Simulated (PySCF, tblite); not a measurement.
Calculations on `C=C[P+]1(C)CC=CC1`, in the order of a workflow; each names the level of the geometry that it ran on. Settings lines and outputs come from a driver script.

Compound: C7H12P (charge +1).
Numbering: `[CH2:1]=[CH:2][P+:3]1([CH3:4])[CH2:5][CH:6]=[CH:7][CH2:8]1` (hydrogens: H9, H10 on C1; H11 on C2; H12, H13, H14 on C4; H15, H16 on C5; H17 on C6; H18 on C7; H19, H20 on C8)

Step 1: GFN2-xTB geometry optimisation, gas phase (tblite 0.8.0) (from a force-field or distance-geometry start)
```json
{"job": {"kind": "relax", "xc": "GFN2-xTB", "basis": "xTB"}, "charge": 1, "multiplicity": 1}
```
```
step      E/eV     max force
  0    -629.86872    3.202
  1    -630.02141    2.284
  2    -630.09598    0.563
...
 83    -630.26935    0.017
 84    -630.26941    0.015
 85    -630.26947    0.017
 86    -630.26952    0.014
 87    -630.26955    0.010
```

Energy lowered by 9.2 kcal/mol over 87 steps; largest atomic force 0.010 eV/Å at the end. «max force» is the largest atomic force in eV/Å.

Hardware: one thread of an Arm Neoverse V1 (shared host).

Step 2: GFN2-xTB harmonic vibrations, gas phase (tblite 0.8.0) (on the GFN2-xTB geometry)
```json
{"job": {"kind": "ir", "xc": "GFN2-xTB", "basis": "xTB"}, "charge": 1, "multiplicity": 1}
```
```
(table of modes left out)
```

54 modes from 26 to 3130 cm⁻¹ (unscaled, harmonic); zero-point energy 103.3 kcal/mol; all wavenumbers are real at this level.

Step 3: PBE0-D3(BJ)/def2-SVP geometry optimisation, gas phase (PySCF 2.14.0) (from the GFN2-xTB geometry)
```json
{"job": {"xc": "PBE0", "basis": "def2-SVP", "d3": "d3bj", "grid": 1, "shake": 0.01, "kind": "geom"}, "charge": 1, "multiplicity": 1}
```
```
step   0  E = -614.30752645  max force = 0.048795
step   1  E = -614.31524244  max force = 0.009233
step   2  E = -614.31582646  max force = 0.002133
step   3  E = -614.31584620  max force = 0.002686
step   4  E = -614.31592973  max force = 0.000736
step   5  E = -614.31594213  max force = 0.000264
optimisation converged
```

Final energy -614.31594 Eh after 5 steps. Energies in Eh; «max force» is the largest Cartesian gradient component in Eh/bohr.

The run took 1.8 min wall on one thread, Arm Neoverse V1 (aarch64) (shared host), and the process peaked at 0.71 GiB of memory.

Step 4: TDDFT PBE0/def2-SVPD, vertical, gas phase, core orbitals frozen in the response (PySCF 2.14.0, density-fitted response routines) (on the PBE0-D3(BJ)/def2-SVP geometry)
```json
{"job": {"kind": "uv", "xc": "PBE0", "basis": "def2-SVPD", "ip": true, "dynamic": false}, "charge": 1, "multiplicity": 1}
```
```
...
Static polarisability (au): isotropic 95.118, principal 87.272 96.521 101.561
Singlet excitations
state   eV       nm        f      main configurations
  1   5.0924    243.5   0.00038   H->L 0.99
  2   6.6942    185.2   0.26091   H-1->L 0.92
  3   6.8809    180.2   0.01615   H->L+2 0.97
  4   7.0121    176.8   0.02916   H-2->L 0.73, H->L+1 0.20
  5   7.2064    172.0   0.00773   H->L+3 0.69, H->L+4 0.27
  6   7.3006    169.8   0.14951   H->L+1 0.68, H-2->L 0.16
  7   7.5401    164.4   0.00184   H->L+4 0.66, H->L+3 0.26
  8   7.6523    162.0   0.00334   H-1->L+1 0.92
  9   7.7637    159.7   0.01446   H-1->L+2 0.84
 10   7.9237    156.5   0.06851   H-3->L 0.64, H-4->L 0.13, H-1->L+2 0.11
Triplet excitations (Tamm-Dancoff, eV): 4.0215 4.3084 5.0694 6.5361
Vertical ionisation energy (delta-SCF) = 13.6581 eV
Vertical electron affinity (delta-SCF) = 3.7778 eV
```

HOMO -11.66 eV, LUMO -5.54 eV; lowest singlet 5.09 eV; lowest triplet 4.02 eV (Tamm–Dancoff); mean polarisability 95.1 au.

The run took 4.5 min of wall time on one thread of an Arm Neoverse V1, shared host with 32 logical CPUs at a one-minute load of 24, and the process peaked at 1.0 GiB of memory.

Geometry of the electronic-property runs (PBE0-D3(BJ)/def2-SVP):
```
atom  x, y, z in Å
C1     2.1827   -1.5329    0.2872
C2     1.9122   -0.3210   -0.2064
P3     0.2811    0.4094   -0.1349
C4     0.4077    2.1801   -0.4082
C5    -0.6175    0.0246    1.4108
C6    -1.8784   -0.6351    0.9207
C7    -2.0173   -0.8223   -0.3958
C8    -0.9060   -0.3590   -1.2993
H9     1.4320   -2.1542    0.7874
H10    3.1884   -1.9555    0.2053
H11    2.6853    0.2749   -0.7044
H12   -0.5985    2.6226   -0.3733
H13    1.0360    2.6336    0.3723
H14    0.8559    2.3730   -1.3942
H15   -0.0105   -0.6259    2.0625
H16   -0.8045    0.9512    1.9795
H17   -2.6369   -0.9442    1.6446
H18   -2.8973   -1.3002   -0.8342
H19   -0.4226   -1.1858   -1.8462
H20   -1.2379    0.3749   -2.0529
```

 (This holds for the electronic-property runs.)

One conformer stands for the species.
